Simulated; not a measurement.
Values are calculated unless marked as measured or tabulated.
All-electron atom: Sr4+ in [Ar] 3d10 4s2 4p4 (the NIST ground configuration).

Code: a radial shooting solver on a logarithmic mesh with Libxc functionals. Model: scalar-relativistic Kohn-Sham, LDA (Slater exchange, Perdew-Wang correlation), spin-unpolarised, spherical densities, finite nucleus; Fermi nuclear charge, rms radius 4.224 fm.

Energy parts (Ry):
| part | energy |
|---|---|
| total | -6342.88555 |
| kinetic | 6502.67701 |
| electron-nucleus | -15166.32558 |
| Hartree | 2520.29907 |
| exchange-correlation | -199.53605 |

Orbitals (lengths in bohr, moments of r in powers of bohr; <r^-3> diverges for s and p1/2; r(90%) holds 90 % of the orbital's charge):
| orbital | occ. | eigenvalue (Ry) | r(90%) | <r^-3> | <r^2> | <r^4> |
|---|---|---|---|---|---|---|
| 1s | 2 | -1173.171 | 0.0702 | - | 0.002072 | 0.00001107 |
| 2s | 2 | -161.9641 | 0.267 | - | 0.03516 | 0.002131 |
| 2p | 6 | -144.4435 | 0.245 | 1801 | 0.02769 | 0.001531 |
| 3s | 2 | -27.96792 | 0.731 | - | 0.2786 | 0.1218 |
| 3p | 6 | -22.31070 | 0.758 | 279.8 | 0.2902 | 0.1398 |
| 3d | 10 | -12.93464 | 0.805 | 35.45 | 0.3005 | 0.1828 |
| 4s | 2 | -6.19725 | 1.88 | - | 1.899 | 5.371 |
| 4p | 4 | -4.76417 | 2.12 | 38.08 | 2.359 | 8.496 |
| 4d | 0 | -2.73468 | 2.81 | 3.168 | 4.038 | 26.14 |
| 5s | 0 | -2.28515 | 4.03 | - | 9.050 | 114.8 |

The highest occupied level is 4p at -64.820 eV. The electron density at the nucleus is 6.17e+04 e/bohr^3 (large components only). For comparison, the ionisation energy in NIST's Atomic Spectra Database is 71 eV (semi-empirical). In exact Kohn-Sham theory the highest level is minus the ionisation energy, but local and semilocal functionals leave it too shallow, through self-interaction and a potential that decays too fast; potentials with the right tail come closer. Summed over all electrons, <r^2> = 18.78 bohr^2, which gives a Langevin (diamagnetic) susceptibility term of -14.9 x 10^-6 cm^3/mol.

Beside tabulated values, note that spin-unpolarised runs miss the spin-polarisation part of the exchange energy of open shells.

Run time: the run behind this took 0.09 s (wall time) on one thread (processor not recorded).
